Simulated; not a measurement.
The numbers below are computed, except where a source is named.
Species: Md69+. Configuration: [Ar] 3d10 4s2 4p2. Code: a radial shooting solver on a logarithmic mesh with Libxc functionals. Model: scalar-relativistic Kohn-Sham, r2SCAN, spin-polarised, spherical densities, finite nucleus; open shells are filled with parallel spins first (spin-orbit coupling, left out, can overturn this in heavy ions); meta-GGA in the generalised Kohn-Sham scheme; Fermi nuclear charge, rms radius 5.89 fm (estimated from 0.836 A^(1/3) + 0.57 fm). Some entries of the table are withheld. Estimate them.

orbital,occ.,eigenvalue (eV),r(max) (bohr),<r^2> (bohr^2)
1s up,1,-150966.6,0.006773,0.0001987
1s down,1,-150961.0,0.006773,0.0001987
2s up,1,-32973.56,0.04149,0.002919
2s down,1,-32972.06,0.04149,0.002919
2p up,3,-27285.71,0.03654,0.002759
2p down,3,-27282.34,0.03654,0.002759
3s up,1,-11719.70,0.1173,0.01818
3s down,1,-11716.62,0.1174,0.01819
3p up,3,-10145.64,0.1220,0.02004
3p down,3,-10142.03,0.1221,0.02003
3d up,5,-9023.503,0.09991,0.01661
3d down,5,-9019.609,0.09993,0.01659
4s up,1,-5760.648,0.2473,0.07005
4s down,1,-5736.293,0.2471,0.06994
4p up,2,(1),0.2627,0.07863
4p down,0,(2),0.2626,0.07850
4d up,0,-4720.204,0.2568,0.07721
4d down,0,-4697.019,0.2565,0.07686
5s up,0,-3387.109,0.4319,0.1938
5s down,0,-3347.881,0.4286,0.1898

Answer. 
(1) 4p up eigenvalue (eV): -5171.331
(2) 4p down eigenvalue (eV): -5146.229

The run behind this took 0.22 s of wall time on one thread (processor not recorded).
